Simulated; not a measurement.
Results of a calculation; reference values are marked as such.
Species: the cerium ion Ce4+. Configuration: [Xe].

Level of theory: Dirac Kohn-Sham, PBE, spin-unpolarised, spherical densities, point nucleus (a radial shooting solver on a logarithmic mesh with Libxc functionals).

Energy parts (eV):
part                      energy
total                 -241159.92
kinetic                258767.78
electron-nucleus      -585074.92
Hartree                 90824.13
exchange-correlation    -5676.91

Orbitals (lengths in bohr, moments of r in powers of bohr):
orbital  occ.  eigenvalue (eV)      <r^4>
1s1/2       2        -40279.78  1.775e-06
2s1/2       2        -6484.325  0.0002923
2p1/2       2        -6124.103  0.0001839
2p3/2       4        -5677.567  0.0002294
3s1/2       2        -1432.539    0.01191
3p1/2       2        -1280.109    0.01109
3p3/2       4        -1192.371    0.01311
3d3/2       4        -926.0096    0.01004
3d5/2       6        -907.1792    0.01058
4s1/2       2        -325.2112     0.3007
4p1/2       2        -268.4658     0.3509
4p3/2       4        -249.4191     0.4112
4d3/2       4        -156.1281     0.6185
4d5/2       6        -152.7554     0.6500
4f5/2       0         -47.3940      2.927
4f7/2       0         -47.0014      3.006
5s1/2       2         -78.8032      8.117
5p1/2       2         -62.2822      12.01
5p3/2       4         -59.0498      13.98
5d3/2       0         -35.6585      38.22
5d5/2       0         -35.2453      39.82
6s1/2       0         -29.4238      152.9
6p1/2       0         -24.4481      236.0
6p3/2       0         -23.6614      264.0

The highest occupied level is 5p3/2 at -59.050 eV. For comparison, the ionisation energy in NIST's Atomic Spectra Database is 65.6 eV (semi-empirical). In exact Kohn-Sham theory the highest level is minus the ionisation energy, but local and semilocal functionals leave it too shallow, through self-interaction and a potential that decays too fast; potentials with the right tail come closer.

The calculation behind this needed 0.17 s on one thread (processor not recorded).
